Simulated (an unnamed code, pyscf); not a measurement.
`[CH3][CH]=[OH+]` → `[CH2]=[CH][OH2+]`, a hydrogen shift on the singlet surface: C–H broken, H–O formed. Structures and frequencies: ωB97X-D3(BJ)/def2-SVP in PySCF. Wave-function energies: unnamed code, frozen core, RHF references. Electronic energies in kcal/mol, without zero-point energy, from the reactant's lowest minimum found.

| level | barrier | reaction energy |
|---|---|---|
| PBE0-D3(BJ)/def2-TZVP | 68.82 | +25.93 |
| PBE/def2-TZVP | 64.21 | +25.82 |
| CCSD(T)/cc-pV(D+d)Z | 72.92 | +24.96 |
| CCSDT(Q)/cc-pV(D+d)Z | [?] | [?] |
| CCSD(T)/cc-pV(T+d)Z | 70.81 | +22.77 |
| CCSD(T)/cc-pV(Q+d)Z | [?] | +22.53 |

What belongs in the gaps?


- CCSDT(Q)/cc-pV(D+d)Z, barrier: 72.61
- CCSDT(Q)/cc-pV(D+d)Z, reaction energy: +24.91
- CCSD(T)/cc-pV(Q+d)Z, barrier: 70.48

In cc-pV(D+d)Z, going from CCSD(T) to CCSDT(Q) shifts the barrier by -0.30 and the reaction energy by -0.04 kcal/mol. With HF in the quadruple-zeta basis and the correlation energy extrapolated as X⁻³ from X = 3, 4, CCSD(T) gives 70.18 and +22.36; adding the double-zeta shift gives ΔE‡ = 69.88 and ΔE = +22.32 kcal/mol, without core correlation, relativity or geometry relaxation at these levels. A lower saddle was also found from the same reactant (barrier +50.16 kcal/mol at ωB97M-D3(BJ)/def2-TZVP, against +69.61 kcal/mol here), but it leads to H₃C–CH=OH⁺ on both sides, so it gives no new product. One saddle was located; it need not be the lowest between these sides.
